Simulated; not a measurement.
A set of 12 reactions (ligand exchange), with CCSD(T)/CBS values in kJ/mol:

```csv
reaction,ΔE
`CB(N)[SiH2][SiH3]` + NH₃ → `CB(N)N` + `[SiH3][SiH3]`,-93.7
`[GeH3][GeH2][SiH2][GeH2][GeH3]` + `[SiH3][SeH]` → `[SiH3][Se][GeH3]` + `[GeH3][SiH2][GeH2][GeH3]`,-21.4
`CBC(Cl)=C=S` + `NC=[Se]` → `CBNC=[Se]` + `S=C=CCl`,-48.3
`[CH3][AlH][BH]N` + `CCN` → `CCNBN` + `[CH3][AlH2]`,-129.4
`CC(C)(C)[O][In]([F])[Cl]` + H–F → `[F][In]([F])[Cl]` + `CC(C)(C)O`,-5.9
`[CH3][Ga]([SiH3])[SH]` + `CC[Si]O` → `CC[Si]O[SiH3]` + `[CH3][GaH][SH]`,-71.0
`O=C[SiH](O)Cl` + H₂S → `O[SiH](S)Cl` + `C=O`,-76.9
`[OH][AlH][BH][SeH]` + `N[SiH3]` → `[OH][AlH][NH][SiH3]` + `B[SeH]`,-117.3
`COB(F)Cl` + NH₃ → `COB(N)F` + HCl,-18.5
`[OH][AlH][BH][SeH]` + HI → `[OH][AlH][I]` + `B[SeH]`,-173.5
`C=C(Cl)[SiH2][AlH2]` + HCl → `[AlH2][SiH2]Cl` + `C=CCl`,-70.9
`[BH2][Zn][CH2]C` + `CB(N)N` → `BNB(C)N` + `C[CH2][ZnH]`,-157.7
```

Isolated molecules relaxed with PBE0-D4/def2-TZVP; ΔE leaves out vibrations. CCSD(T)/CBS adds triple-zeta CCSD(T) − MP2 to the extrapolated MP2 energy (def2 sets, frozen cores). This one scheme is used for every species. DFT in def2-TZVPP. B3LYP here is the variant with VWN-RPA as its local correlation; programs differ in this. Elements past krypton have def2 core potentials. For Ga, Ge, I, In, Se outer-core shells are correlated without core-valence functions, which leaves a few kJ/mol of doubt a bond. Scalar relativity is left out up to krypton. One conformer a species, not always the lowest. Close contacts that the SMILES don't draw, and that count in the energies: Al···Cl 2.59 Å in `C=C(Cl)[SiH2][AlH2]`.

(1) Give the mean, mean absolute and largest difference (level minus CCSD(T)/CBS, kJ/mol) for: PBE-D4, PBE0-D4, B3LYP-D4, B2PLYP, PBE, r2SCAN, B3LYP, MP2/def2-TZVPP, SCS-MP2/def2-TZVPP, CCSD(T)/def2-TZVPP, HF/def2-QZVPP, MP2/def2-QZVPP, SCS-MP2/def2-QZVPP, CCSD/CBS(def2). (Best estimate.)

The largest T1 diagnostic in the set is 0.017, for `CBNC=[Se]` (customary mark 0.02).

CCSD(T)/CBS is a level of theory with its own doubt, and the functionals carry their triple-zeta basis error, so these figures describe this set and don't rank the functionals.

## Answers

(1) Computed: 
| level | mean | mean absolute | largest |
| --- | --- | --- | --- |
| PBE-D4 | 7.6 | 9.9 | 24.3 |
| PBE0-D4 | 2.9 | 5.6 | 15.2 |
| B3LYP-D4 | -1.9 | 4.3 | -11.9 |
| B2PLYP | -4.4 | 5.4 | -16.6 |
| PBE | 5.8 | 9.4 | 27.0 |
| r2SCAN | -0.6 | 4.6 | -16.8 |
| B3LYP | -4.7 | 6.8 | -27.9 |
| MP2/def2-TZVPP | -2.6 | 5.1 | -8.2 |
| SCS-MP2/def2-TZVPP | -4.7 | 4.9 | -10.3 |
| CCSD(T)/def2-TZVPP | 0.2 | 2.0 | 5.6 |
| HF/def2-QZVPP | -19.2 | 19.2 | -41.1 |
| MP2/def2-QZVPP | -2.9 | 5.6 | -11.4 |
| SCS-MP2/def2-QZVPP | -5.2 | 5.6 | -11.8 |
| CCSD/CBS(def2) | -2.8 | 3.1 | -7.1 |

Wall times of runs on species here (2 to 17 atoms): PBE-D4/def2-TZVPP single point (43 runs), 0.2 to 5.5 s each on 2 to 6 threads, plus one NVIDIA H100 GPU for 3 of the runs; B3LYP-D4/def2-TZVPP single point (43 runs), 0.25 to 9.5 s each on 2 to 6 threads, plus one NVIDIA H100 GPU for 3 of the runs; PBE0-D4/def2-TZVP relaxation (43 runs), 0.6 s to 2.1 min each on 2 to 6 threads, plus one NVIDIA H100 GPU for 4 of the runs; PBE0-D4/def2-TZVP vibrational analysis (33 runs), 1.2 s to 7.5 min each on 2 to 4 threads, plus one NVIDIA H100 GPU for one of the runs. They ran on various AMD EPYC, Arm Neoverse and Intel Xeon processors (where recorded). Some hosts and some GPUs were shared, and the program was a development build.
